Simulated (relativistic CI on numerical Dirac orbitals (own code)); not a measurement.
**Slater and spin-orbit integrals, Rf⁶⁶⁺**

Calculated at this level of theory: Dirac-Coulomb-Breit CI, orbitals from a KLI potential per configuration, a model potential for QED, unscaled Slater integrals (own radial code, finite nucleus).

Slater integrals F^k, G^k are unscaled and averaged over j, outside the closed core [Ar] 3d10; ζ comes from projecting the Hamiltonian with its Breit term on Σ l·s of the shell.

- 4s²4p⁶4d²: F^2(4d,4d) = 386210, F^4(4d,4d) = 263200, ζ(4d) = 360720 cm⁻¹; <r>(4d) = 0.2565, <r^2>(4d) = 0.07546 (bohr units).
- 4s²4p⁶4d4f: ζ(4d) = 360400, F^2(4d,4f) = 391720, F^4(4d,4f) = 253120, G^1(4d,4f) = 368760, G^3(4d,4f) = 263840, G^5(4d,4f) = 196840, ζ(4f) = 79946 cm⁻¹; <r>(4d) = 0.2567, <r^2>(4d) = 0.07555, <r>(4f) = 0.2336, <r^2>(4f) = 0.06137 (bohr units).
- 4s²4p⁵4d³: ζ(4p) = 3.1831e+06, F^2(4d,4d) = 386180, F^4(4d,4d) = 263170, F^2(4p,4d) = 384640, G^1(4p,4d) = 469830, G^3(4p,4d) = 301570, ζ(4d) = 359980 cm⁻¹; <r>(4p) = 0.2557, <r^2>(4p) = 0.07458, <r>(4d) = 0.2565, <r^2>(4d) = 0.07547 (bohr units).

Task: Give the Racah parameters of the d shell in 4s²4p⁶4d².

Result: B = F²/49 − 5F⁴/441 = 4898 cm⁻¹ and C = 35F⁴/441 = 20889 cm⁻¹.

Averages of the first 10 configurations, taken without configuration mixing, which lowers the lowest level and can move excited configurations by several eV; other configurations of the list can lie among them:

```json
{"Configuration": "4s²4p⁶4d²", "Parity": "even", "States": "45", "Average energy above the lowest level (eV)": "141.5"}
{"Configuration": "4s²4p⁶4d4f", "Parity": "odd", "States": "140", "Average energy above the lowest level (eV)": "533.4"}
{"Configuration": "4s²4p⁵4d³", "Parity": "odd", "States": "720", "Average energy above the lowest level (eV)": "690.9"}
{"Configuration": "4s²4p⁵4d²4f", "Parity": "even", "States": "3780", "Average energy above the lowest level (eV)": "1079.0"}
{"Configuration": "4s4p⁶4d³", "Parity": "even", "States": "240", "Average energy above the lowest level (eV)": "1298.3"}
{"Configuration": "4s4p⁶4d²4f", "Parity": "odd", "States": "1260", "Average energy above the lowest level (eV)": "1686.5"}
{"Configuration": "4s²4p⁶4f5s", "Parity": "odd", "States": "28", "Average energy above the lowest level (eV)": "1803.4"}
{"Configuration": "4s²4p⁶4d5s", "Parity": "even", "States": "20", "Average energy above the lowest level (eV)": "1412.7"}
{"Configuration": "4s²4p⁶4d5p", "Parity": "odd", "States": "60", "Average energy above the lowest level (eV)": "1685.3"}
{"Configuration": "4s²4p⁶4f²", "Parity": "even", "States": "91", "Average energy above the lowest level (eV)": "929.9"}
```

Run time: the run behind this took 1.1 s on one thread of Arm Neoverse V2. The host was shared with other jobs, which can slow a run.
